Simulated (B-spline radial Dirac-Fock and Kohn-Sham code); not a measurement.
The M5 (3d5/2) hole of fermium ions: width and yield against charge

Calculated with a radial B-spline solver, using a relativistic independent-particle model: LDA orbitals of the hole state, radiative multipoles to third order, Auger rates from the Coulomb interaction with a continuum orbital, Dirac-Fock energies. Tabulated ground configurations, configuration averages; single configurations, so decays that open only by mixing (as 1s 2s² with 1s 2p² in Be-like ions) are missing and such tiny yields are far too low.

```
 ion  configuration  radiative (eV)  non-radiative (eV)   yield
  Fm  [Rn] 5f12 7s2           0.292                4.38  0.0625
 Fm⁺  [Rn] 5f12 7s1           0.292                4.38  0.0625
Fm²⁺      [Rn] 5f12           0.292                4.38  0.0625
Fm³⁺      [Rn] 5f11           0.291                4.38  0.0624
Fm⁴⁺      [Rn] 5f10           0.291                4.37  0.0623
Fm⁵⁺       [Rn] 5f9           0.290                4.37  0.0622
Fm⁶⁺       [Rn] 5f8           0.288                4.36  0.0621
Fm⁷⁺       [Rn] 5f7           0.287                4.35  0.0619
```
